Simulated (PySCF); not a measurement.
Field gradients from PBE0/pcSseg-1 densities (PySCF, non-relativistic) at GFN2-xTB geometries, isolated species, one conformer each; χzz is the principal value of largest magnitude, with Q(17O) = −0.0256 b, Q(14N) = 0.02044 b, Q(33S) = −0.0678 b. GFN2-xTB bond lengths can be off by several hundredths of an ångström, more for odd bonds, and the gradients follow them. A larger basis could move these couplings by a tenth or more.

Problem. These 17O couplings (χzz in MHz, η) are listed in rising order: (-10.70, 0.08); (-10.05, 0.16); (-9.504, 0.27); (-8.006, 0.04); (11.98, 0.53); (12.63, 0.58). Assign them to: O8 (sulfonyl oxygen) in `[CH2:1]=[N:2][C@@H:3]1[CH2:4][CH2:5][S:6](=[O:7])(=[O:8])[CH2:9]1`; O7 (silyl ether oxygen) in `[cH:1]1[cH:2][n:3][c:4]2[c:5]([cH:6]1)[O:7][SiH2:8][O:9]2`; O9 (ring oxygen) in `[CH:1]#[C:2][Si@H:3]([OH:4])[c:5]1[cH:6][cH:7][n:8][o:9]1`; O6 (carbonyl oxygen) in `[N:1]#[C:2]/[CH:3]=[CH:4]\[C:5](=[O:6])[SiH2:7][CH:8]=[O:9]`; O9 (ketone oxygen) in `[N:1]#[C:2][C@@H:3]1[SiH2:4][C:5](=[O:6])[CH2:7][C:8]1=[O:9]`; O7 (silyl ether oxygen) in `[CH:1]#[C:2]/[CH:3]=[C:4](\[C:5]#[N:6])[O:7][SiH2:8][OH:9]`.

Solution. -10.70 MHz, η 0.08: O9 (ring oxygen) in `[CH:1]#[C:2][Si@H:3]([OH:4])[c:5]1[cH:6][cH:7][n:8][o:9]1`; -10.05 MHz, η 0.16: O7 (silyl ether oxygen) in `[CH:1]#[C:2]/[CH:3]=[C:4](\[C:5]#[N:6])[O:7][SiH2:8][OH:9]`; -9.504 MHz, η 0.27: O7 (silyl ether oxygen) in `[cH:1]1[cH:2][n:3][c:4]2[c:5]([cH:6]1)[O:7][SiH2:8][O:9]2`; -8.006 MHz, η 0.04: O8 (sulfonyl oxygen) in `[CH2:1]=[N:2][C@@H:3]1[CH2:4][CH2:5][S:6](=[O:7])(=[O:8])[CH2:9]1`; 11.98 MHz, η 0.53: O9 (ketone oxygen) in `[N:1]#[C:2][C@@H:3]1[SiH2:4][C:5](=[O:6])[CH2:7][C:8]1=[O:9]`; 12.63 MHz, η 0.58: O6 (carbonyl oxygen) in `[N:1]#[C:2]/[CH:3]=[CH:4]\[C:5](=[O:6])[SiH2:7][CH:8]=[O:9]`.

Problem. These 14N couplings (χzz in MHz, η) are listed in rising order: (-5.949, 0.87); (-5.455, 0.41); (-5.208, 0.26); (-4.864, 0.13); (-4.576, 0.18). Assign them to: the pyridine-type nitrogen of `C#C[Si@H](O)c1ccno1`; N5 (pyridine-type nitrogen) in `[CH3:1][S:2][c:3]1[cH:4][n:5][n:6]([SiH:7]([CH3:8])[CH3:9])[n:10]1`; the imine nitrogen of `C=N[C@@H]1CCS(=O)(=O)C1`; the nitrile nitrogen of `C#C/C=C(\C#N)O[SiH2]O`; the nitrile nitrogen of `N#C[C@@H]1[SiH2]C(=O)CC1=O`.

Solution. -5.949 MHz, η 0.87: the pyridine-type nitrogen of `C#C[Si@H](O)c1ccno1`; -5.455 MHz, η 0.41: the imine nitrogen of `C=N[C@@H]1CCS(=O)(=O)C1`; -5.208 MHz, η 0.26: N5 (pyridine-type nitrogen) in `[CH3:1][S:2][c:3]1[cH:4][n:5][n:6]([SiH:7]([CH3:8])[CH3:9])[n:10]1`; -4.864 MHz, η 0.13: the nitrile nitrogen of `C#C/C=C(\C#N)O[SiH2]O`; -4.576 MHz, η 0.18: the nitrile nitrogen of `N#C[C@@H]1[SiH2]C(=O)CC1=O`.

Problem. These 33S couplings (χzz in MHz, η) are listed in rising order: (-31.47, 0.69); (-2.700, 0.70); (45.36, 0.73). Assign them to: the sulfonyl sulfur of `C=N[C@@H]1CCS(=O)(=O)C1`; the sulfide sulfur of `CSc1cnn([SiH](C)C)n1`; S10 (thiophene-type sulfur) in `[CH3:1][S:2][c:3]1[cH:4][cH:5][c:6]([C:7](=[O:8])[Cl:9])[s:10]1`.

Solution. -31.47 MHz, η 0.69: S10 (thiophene-type sulfur) in `[CH3:1][S:2][c:3]1[cH:4][cH:5][c:6]([C:7](=[O:8])[Cl:9])[s:10]1`; -2.700 MHz, η 0.70: the sulfonyl sulfur of `C=N[C@@H]1CCS(=O)(=O)C1`; 45.36 MHz, η 0.73: the sulfide sulfur of `CSc1cnn([SiH](C)C)n1`.

All sites together:

| nucleus | site | Vzz (au) | η | χzz (MHz) |
| --- | --- | --- | --- | --- |
| 17O | O8 (sulfonyl oxygen) in [CH2:1]=[N:2][C@@H:3]1[CH2:4][CH2:5][S:6](=[O:7])(=[O:8])[CH2:9]1 | 1.331 | 0.04 | -8.006 |
| 17O | O7 (silyl ether oxygen) in [cH:1]1[cH:2][n:3][c:4]2[c:5]([cH:6]1)[O:7][SiH2:8][O:9]2 | 1.580 | 0.27 | -9.504 |
| 17O | O9 (ring oxygen) in [CH:1]#[C:2][Si@H:3]([OH:4])[c:5]1[cH:6][cH:7][n:8][o:9]1 | 1.779 | 0.08 | -10.70 |
| 17O | O6 (carbonyl oxygen) in [N:1]#[C:2]/[CH:3]=[CH:4]\[C:5](=[O:6])[SiH2:7][CH:8]=[O:9] | -2.100 | 0.58 | 12.63 |
| 17O | O9 (ketone oxygen) in [N:1]#[C:2][C@@H:3]1[SiH2:4][C:5](=[O:6])[CH2:7][C:8]1=[O:9] | -1.992 | 0.53 | 11.98 |
| 17O | O7 (silyl ether oxygen) in [CH:1]#[C:2]/[CH:3]=[C:4](\[C:5]#[N:6])[O:7][SiH2:8][OH:9] | 1.671 | 0.16 | -10.05 |
| 14N | the pyridine-type nitrogen of C#C[Si@H](O)c1ccno1 | -1.239 | 0.87 | -5.949 |
| 14N | N5 (pyridine-type nitrogen) in [CH3:1][S:2][c:3]1[cH:4][n:5][n:6]([SiH:7]([CH3:8])[CH3:9])[n:10]1 | -1.084 | 0.26 | -5.208 |
| 14N | the imine nitrogen of C=N[C@@H]1CCS(=O)(=O)C1 | -1.136 | 0.41 | -5.455 |
| 14N | the nitrile nitrogen of C#C/C=C(\C#N)O[SiH2]O | -1.013 | 0.13 | -4.864 |
| 14N | the nitrile nitrogen of N#C[C@@H]1[SiH2]C(=O)CC1=O | -0.953 | 0.18 | -4.576 |
| 33S | the sulfonyl sulfur of C=N[C@@H]1CCS(=O)(=O)C1 | 0.169 | 0.70 | -2.700 |
| 33S | the sulfide sulfur of CSc1cnn([SiH](C)C)n1 | -2.847 | 0.73 | 45.36 |
| 33S | S10 (thiophene-type sulfur) in [CH3:1][S:2][c:3]1[cH:4][cH:5][c:6]([C:7](=[O:8])[Cl:9])[s:10]1 | 1.975 | 0.69 | -31.47 |

Cost: 8 timed runs behind this (PBE0/pcSseg-1 NMR shielding; inputs of 14 to 21 atoms) took 23 s to 2.6 min of wall time each (median 35 s), on one thread of various Arm Neoverse and Intel Xeon processors (where recorded). Some hosts were shared with other jobs, which can slow a run.
